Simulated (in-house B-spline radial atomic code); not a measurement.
Kr³²⁺. Computed with a B-spline radial atomic code. Model: all-electron spherical atom, spin shells full or empty, radial basis limit, no spin-orbit coupling: exact exchange with a local potential (Slater, KLI or optimised effective potential, whose far tail is KLI's), no correlation.

The run also made RPA and GW results, which its time includes.

The Slater potential averages the orbital exchange potentials with the orbital densities as weights, KLI adds orbital constants, and the optimised effective potential minimises the exact-exchange energy among local potentials. So their energies lie above Hartree-Fock in the order OEP, KLI, Slater. All fall off as −1/r, unlike LDA and GGA exchange.

Command:
```bash
python run_gw.py task.json out
```
Settings (lengths in bohr, energies in hartree):
```
Z                      36
electrons              4
configuration          [He] 2s2
hamiltonian            nr
method                 oep
lmax                   9
spin_polarised         False
box_radius             2.91
intervals              62
ion_configuration      [He] 2s1
```

Run time, properties included: 2.9 s on 1 thread of Arm Neoverse N1, on a shared host.

Given: hamiltonian non-relativistic; mean-field start exchange-only OEP.

Computed: energy above Hartree-Fock 0.88254 millihartree; virial ratio -E/T less 1 0.

| radius (bohr) | r times exchange potential (hartree bohr) |
| --- | --- |
| 0.00139 | -0.043983 |
| 0.00163 | -0.05154 |
| 0.00192 | -0.060651 |
| 0.00226 | -0.071291 |
| 0.00265 | -0.083446 |
| 0.00312 | -0.098004 |
| 0.00367 | ? |
| 0.00432 | -0.13464 |
| 0.00507 | -0.15708 |
| 0.00597 | ? |
| 0.00701 | -0.21321 |
| 0.00825 | -0.24749 |
| 0.0097 | -0.28574 |
| 0.0114 | -0.32808 |
| 0.0134 | -0.37418 |
| 0.0158 | -0.42427 |
| 0.0185 | -0.47385 |
| 0.0218 | -0.52515 |
| 0.0256 | -0.5728 |
| 0.0301 | -0.61486 |
| 0.0354 | -0.64817 |
| 0.0416 | -0.66723 |
| 0.049 | -0.66643 |
| 0.0576 | -0.62876 |
| 0.0677 | -0.53522 |
| 0.0796 | -0.43062 |
| 0.0936 | -0.49309 |
| 0.11 | -0.66581 |
| 0.129 | -0.78229 |
| 0.152 | -0.85936 |
| 0.179 | -0.915 |
| 0.21 | -0.95467 |
| 0.247 | -0.98003 |
| 0.291 | -0.99283 |
| 0.342 | -0.99819 |
| 0.402 | -0.99941 |
| 0.473 | -1.0002 |

**Question.** What belongs in the row 0.00367?

**Answer.** r times exchange potential (hartree bohr): -0.11489.

**Question.** What belongs in the row 0.00597?

**Answer.** r times exchange potential (hartree bohr): -0.1835.

```
occupied  level (hartree)  Hartree-Fock level (hartree)
      1s          -606.23                       -611.93
      2s          -142.73                       -142.73
```

```
empty  level (hartree)
   2p          -139.75
   3s          -62.311
   3p           -61.43
   3d          -60.736
   4s          -34.779
   4p          -34.414
   4d                ?
   4f          -34.042
```

**Question.** What belongs in the row 4d?

**Answer.** level (hartree): -34.14.
